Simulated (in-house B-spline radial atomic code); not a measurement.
Ionisation energies along the 88-electron series, configuration [Xe] 4f14 5d10 5f8 6s2, as differences of self-consistent energies. Dirac energy differences include first-order Breit, QED and recoil terms. NIST's values go from ground level to ground level; the uncertainty of those that are theory runs from under 0.1 % in few-electron ions to several per cent in heavy many-electron ones. Computed with a B-spline radial code for spherical atoms: Dirac-Hartree-Fock, average of the configuration, finite nuclei.

For ions that NIST doesn't list, the configuration is carried over from the isoelectronic series.

```tsv
ion	configuration after	ionisation energy (eV)	IE/(q+1)² (eV)	Breit and QED recoil part (eV)	tabulated value (eV)	computed minus tabulated (eV)
Lr15+	[Xe] 4f14 5d10 5f7 6s2	292.5	1.1424	0.12712	322	-29.5
Rf16+	[Xe] 4f14 5d10 5f7 6s2	324.0	1.1213	0.12845	-	-
Db17+	[Xe] 4f14 5d10 5f7 6s2	356.9	1.1015	0.12872	-	-
Sg18+	[Xe] 4f14 5d10 5f7 6s2	390.9	1.0829	0.12794	-	-
Bh19+	[Xe] 4f14 5d10 5f7 6s2	426.2	1.0655	0.1261	-	-
Hs20+	[Xe] 4f14 5d10 5f7 6s2	462.6	1.0491	0.12319	-	-
Mt21+	[Xe] 4f14 5d10 5f7 6s2	500.3	1.0336	0.11915	-	-
Ds22+	[Xe] 4f14 5d10 5f7 6s2	539.1	1.0191	0.114	-	-
Rg23+	[Xe] 4f14 5d10 5f7 6s2	579.1	1.0053	0.10772	-	-
Cn24+	[Xe] 4f14 5d10 5f7 6s2	620.2	0.99236	0.10025	-	-
Fl26+	[Xe] 4f14 5d10 5f7 6s2	706.0	0.96841	0.081563	-	-
Mc27+	[Xe] 4f14 5d10 5f7 6s2	750.6	0.95734	0.070287	-	-
Lv28+	[Xe] 4f14 5d10 5f7 6s2	796.3	0.94683	0.057626	-	-
Ts29+	[Xe] 4f14 5d10 5f7 6s2	843.1	0.93682	0.043562	-	-
Og30+	[Xe] 4f14 5d10 5f7 6s2	891.1	0.92729	0.028029	-	-
```

Where a p, d or f electron is removed, the computed value is a mean over both j, so it misses the tabulated one by a part of the spin-orbit splitting; averaging over terms and missing correlation add to the gap, relatively most at low charge.

Time and hardware: 30 timed runs behind this needed 0.6 to 3.4 s of wall time each (median 1.5 s), on one thread (processor not recorded).
